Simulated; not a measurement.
Program: an electronic-structure code. Geometries: PBE0-D4/def2-TZVP. ΔE: electronic, gas phase. CCSD(T)/CBS is the MP2 limit (def2-TZVPP, def2-QZVPP) plus CCSD(T) − MP2 in def2-TZVPP, frozen cores. Functionals use def2-TZVPP. For Ge outer-core shells are correlated without core-valence functions, which leaves a few kJ/mol of doubt a bond. Scalar relativity is left out up to krypton. Each species was taken in one conformer, which may not be the lowest.

Consider the germylene formation by 1,1-elimination: `C[CH](Cl)[GeH2][F]` → `CCCl` + `[F][GeH]`.

CCSD(T)/CBS gives +104.3 kJ/mol.

**Question.** Another level gave +91.3 kJ/mol. Which?
A. B2PLYP/def2-TZVPP
B. PBE0/def2-TZVPP
C. PBE-D4/def2-TZVPP
D. r2SCAN-D4/def2-TZVPP

**Answer.** C. PBE-D4 91.3, B2PLYP 87.1, r2SCAN-D4 109.8, PBE0 95.8 kJ/mol.

Largest T1 diagnostic among the species: 0.014.

In def2-TZVPP, CCSD(T) changes the Hartree–Fock value by +35.6 kJ/mol (the triples alone add +4.9 kJ/mol) and MP2 changes it by +50.8 kJ/mol. The D4 term adds +16.6 kJ/mol with B3LYP and +9.0 kJ/mol with PBE0; it sums over pairs of atoms, weighted by their polarisabilities, and B3LYP, whose exchange is more repulsive, gets the larger term. From PBE to PBE0 (25 % exact exchange), in def2-TZVPP and without D4, ΔE moves by +14.8 kJ/mol.

B3LYP here is the variant with VWN-RPA as its local correlation; programs differ in this.

CCSD(T)/CBS has its own doubt, a few kJ/mol and more with outer-core shells, so smaller differences from it don't rank the levels.

Wall times of runs on species here (3 to 11 atoms): PBE-D4/def2-TZVPP single point (3 runs), 1.1 to 4.9 s each; PBE0-D4/def2-TZVP vibrational analysis (2 runs), 13 to 66 s each. They ran on 2 threads of AMD EPYC 7R13 or Arm Neoverse V1 (where recorded). Some hosts were shared with other jobs. The program was a development build.
